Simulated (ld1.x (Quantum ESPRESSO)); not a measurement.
**Building the TM potential for Po (LDA (PZ), non-relativistic).**

```json
{
 "Element": "polonium",
 "Generator": "ld1.x (Quantum ESPRESSO) 7.5",
 "Type": "norm-conserving Troullier–Martins (Kleinman–Bylander form)",
 "Functional": "LDA (PZ)",
 "Relativity": "non-relativistic",
 "Frozen core": "[Xe] 4f14 5d10",
 "Valence charge": "6",
 "Reference configuration": "6s2 6p3.75 (charge +0.25)",
 "Partial waves": "6p (bound): rc 2.25 bohr; 6s (bound): rc 2.20 bohr",
 "Local potential": "the s channel",
 "Core correction": "a·sin(br)/r model core inside 1.45 bohr"
}
```

All-electron outer shells of the reference configuration (LDA (PZ), non-relativistic, ld1.x):

| shell | level (eV) | outermost node (bohr) | outermost maximum (bohr) |
| --- | --- | --- | --- |
| 6s | -15.28 | 1.07 | 2.00 |
| 6p | -7.66 | 1.15 | 2.36 |

Results:

| Property | Result |
| --- | --- |
| Cutoffs needed | 21 Ry and 40 Ry (the cutoffs (Ry, on a coarse ladder) from which the occupation-weighted sum of valence levels, in a spherical-Bessel basis at the reference potential, stays within 10 and 1 mRy of its value at 400 Ry) |
| Ghost test | ghost state, extra bound levels that the all-electron valence spectrum of the same l lacks: d at -0.99 eV; a true bound ghost makes a file unfit for plane-wave use (spherical-Bessel basis up to 400 Ry, 20 bohr box) |
| Largest excitation error | -184 meV (all-electron minus pseudo) for 6s2 6p0, out of 7 test configurations |

Generation and tests took about 1.6 s on one core of a shared server CPU.
